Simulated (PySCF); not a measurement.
Compound: C2H12OSi3.
SMILES: `[SiH3]O[SiH2]CC[SiH3]`

Method used: TDDFT CAM-B3LYP/def2-SVPD, vertical, gas phase, core orbitals frozen in the response (PySCF). Geometry: GFN2-xTB, one conformer, isolated molecule. Torsions of this conformer, `[SiH3:1][CH2:2][CH2:3][SiH2:4][O:5][SiH3:6]`: Si1–C2–C3–Si4 180°, C2–C3–Si4–O5 178°, C3–Si4–O5–Si6 -173°.

Lowest singlets, with some entries withheld (?).

| state | E (eV) | f | main configurations (H = HOMO, L = LUMO) |
| --- | --- | --- | --- |
| S1 | ? | 0.0029 | H→L (66%), H→L+1 (17%) |
| S2 | ? | ? | ? |
| S3 | 7.32 | ? | H-1→L (90%) |
| S4 | 7.84 | 0.025 | ? |
| S5 | 8.17 | ? | ? |
| S6 | 8.28 | 0.032 | H-1→L+1 (38%), H-5→L (9%) |
| S7 | 8.28 | 0.150 | H→L+2 (34%), H→L+3 (22%) |
| S8 | 8.37 | 0.061 | H-1→L+2 (23%), H-5→L (22%), H-1→L+5 (17%) |

(1) What stands in place of each question mark?

(2) Where do the lowest triplets lie (Tamm–Dancoff)?

(3) What is the mean static polarisability from the same response equations?

(4) How far apart are S2 and S6, in eV and cm⁻¹?

## Answers

(1) 
- S1: E = 7.00 eV
- S2: E = 7.23 eV; f = 0.0040; H→L+1 (74%), H→L (14%)
- S3: f = 0.0085
- S4: H-2→L (49%), H→L+5 (13%), H→L+3 (13%)
- S5: f = 0.118; H→L+4 (67%), H→L+6 (16%)

(2) T1 6.71 eV, H→L (51%), H→L+1 (27%); T2 6.98 eV, H-1→L (77%); T3 6.99 eV, H→L+1 (47%), H→L (19%), H-2→L (11%). E(S1) − E(T1) = +0.29 eV.

(3) 106.7 au (15.82 Å³), with principal values 92.4, 98.2 and 129.6 au.

(4) 8.281 − 7.225 = 1.056 eV, or about 8510 cm⁻¹.

Without π bonds the low states are Rydberg-like; a valence basis with one diffuse set may place them up to an eV too high.

Time and hardware: the TDDFT CAM-B3LYP/def2-SVPD run behind this (18 atoms in its input) took 1.8 min on one thread of Arm Neoverse N1, with a peak memory of 1.1 GiB. The host was shared with other jobs, which can slow a run.
